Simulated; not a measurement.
Total energies of HfCp(NMe2)3 (C₁₁H₂₃HfN₃) from the program at ωB97X-V/def2-TZVP, gas phase (1 Eh = 27.2114 eV = 2625.5 kJ/mol). The reference geometry is relaxed at PBE-D4/def2-SVP.

```tsv
state	geometry	energy (Eh)
charge 0 singlet	reference	-645.42116
charge 1 doublet	reference	-645.15124
charge -1 doublet	reference	-645.37163
free Hf atom (triplet)	–	-47.82125
free C atom (triplet)	–	-37.84659
free H atom (doublet)	–	-0.50049
free N atom (quartet)	–	-54.58629
```

In the def2 sets Hf takes a core potential; there is no spin–orbit coupling. Single mean-field runs in def2-TZVP are fitted with def2-universal-jkfit.

(1) Work out the vertical ionisation energy to the doublet.

(2) Work out the vertical electron affinity, to the doublet.

(3) Give the fundamental gap IE − EA, the Mulliken electronegativity (IE + EA)/2 and the hardness (IE − EA)/2.

(4) What is the binding energy per atom against free atoms?

(1) E(charge 1 doublet) − E(charge 0 singlet) = -645.15124 − (-645.42116) = 0.26992 Eh = 7.34 eV. For comparison, −ε of the highest occupied level is 7.91 eV at this level, 0.57 eV more.

(2) E(charge 0 singlet) − E(charge -1 doublet) = -645.42116 − (-645.37163) = -0.04953 Eh = -1.35 eV; negative, so the extra electron isn't bound. The basis lacks diffuse functions, which makes affinities too small.

(3) From the values in Eh: IE − EA = 0.26992 − (-0.04953) = 0.31945 Eh = 8.69 eV; (IE + EA)/2 = 3.00 eV; (IE − EA)/2 = 4.35 eV. The HOMO–LUMO gap of the same run is 9.82 eV, 1.13 eV larger than the fundamental gap.

(4) Atoms: 1 × (-47.82125) + 11 × (-37.84659) + 23 × (-0.50049) + 3 × (-54.58629) = -639.40388 Eh. Binding: -639.40388 − (-645.42116) = 6.01728 Eh = 163.74 eV, or 4.31 eV for each of 38 atoms (no zero-point energy, no counterpoise term).

At ωB97X-V/def2-TZVP the highest occupied level of the charge -1 doublet lies above zero (up to 0.73 eV). By energy differences it is unbound by 1.35 eV (vertical, to the charge 0 singlet, at ωB97X-V/def2-TZVP) and held by the finite basis.

Timing: 3 timed runs behind this (wB97X-V/def2-TZVP single point; inputs of 38 atoms) needed 6 to 20 s of wall time each, on one NVIDIA H100 GPU, with 2 threads of AMD EPYC 7R13. Launch command: `dft run in.yaml --threads 2 --pin off --events-out ev --progress --plain --max-ram 22528MiB --backend cuda --devices 0, --max-vram 18GiB`. The hosts and some GPUs were shared, and the program was a development build.
